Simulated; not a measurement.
Reactions of `C=C[SiH2]O`.

Program: an electronic-structure code. Geometries: PBE0-D4/def2-TZVP. ΔE: electronic, gas phase. CBS: MP2 limit from def2 TZ/QZ plus the TZ coupled-cluster correction, frozen cores. This one scheme is used for every species, atoms too. DFT in def2-TZVPP. No spin–orbit coupling; open shells (•) take unrestricted orbitals. Spin–orbit coupling would lower the free atoms: a little for Cl. Bonds to As are less sure, by a few kJ/mol each and by 10 to 20 or more in all where they break to atoms, as the def2 sets lack core-valence functions. Scalar relativity is left out up to krypton. Each species was taken in one conformer, which may not be the lowest.

```tsv
reaction	PBE0-D4 (kJ/mol)	ωB97X-V (kJ/mol)
`C=C[SiH2]O` → `[SiH3]C1CO1`	206	207
`C=C[SiH2]O` + `[AsH3]` → `C=C[SiH2][AsH2]` + H₂O	47	62
`C=C[SiH2]O` + `O[SiH](F)F` → `C=C[SiH2]O[SiH](F)F` + H₂O	-21	-20
`C=C[SiH2]O` + `O[Si](O)(O)O` → `O[SiH2]O[Si](O)(O)O` + `C=C`	-122	-129
`C=C[SiH2]O` + `B[C](=C)[AlH2]` → `C=[C]([AlH2])[SiH2]O` + `BC=C`	-16	-15
`C=C[SiH2]O` + Cl• → `C=C[SiH]O`• + HCl	-56	-37
`C=C[SiH2]O` + `OCS` → `O[SiH2]OCS` + `C=C`	-115	-120
`C=C[SiH2]O` + `O=C1C[SiH]1[SiH2]O` → `C=C[SiH](O)[SiH2]O` + `O=C1C[SiH2]1`	21	19
`C=C[SiH2]O` + `N[SiH3]` → `C=C[SiH2]N[SiH3]` + H₂O	26	31
`C=C[SiH2]O` + H₂ → `C=C[SiH3]` + H₂O	64	70
```

(1) Give the CCSD(T)/CBS values in the same order. (An estimate is asked.)

Largest T1 diagnostic: 0.027, for `C=C[SiH]O`•, so its coupled-cluster energy is less sure.

Answers

(1) The program gave: 232, 55, -25, -130, -15, -40, -121, 21, 24, 69 kJ/mol.

Wall-clock times of runs on species here (2 to 14 atoms): PBE0-D4/def2-TZVPP single point (24 runs), 0.05 to 5.5 s each on 2 to 4 threads, plus one NVIDIA H100 GPU for 3 of the runs; PBE0-D4/def2-TZVP vibrational analysis (18 runs), 0.15 s to 4.1 min each on 2 to 4 threads. They ran on various AMD EPYC, Arm Neoverse and Intel Xeon processors (where recorded). Some hosts and some GPUs were shared, and the program was a development build.
